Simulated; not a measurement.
The gradient vanishes at this geometry of Sn2H2.

```xyz
4

Sn    -0.7897     0.2123    -1.1934
Sn     0.2123    -0.7897     1.1934
H      0.9832    -0.4059    -0.5832
H     -0.4059     0.9832     0.5832
```
Charge 0, spin multiplicity 1.

Problem. A frequency calculation with PBE/def2-TZVP with def2 ECPs, restricted follows. What does it show?

Solution. Minimum. Harmonic wavenumbers (cm⁻¹): 186, 645, 919, 994, 1186, 1260. Spin–orbit coupling is left out, which matters for heavy atoms.
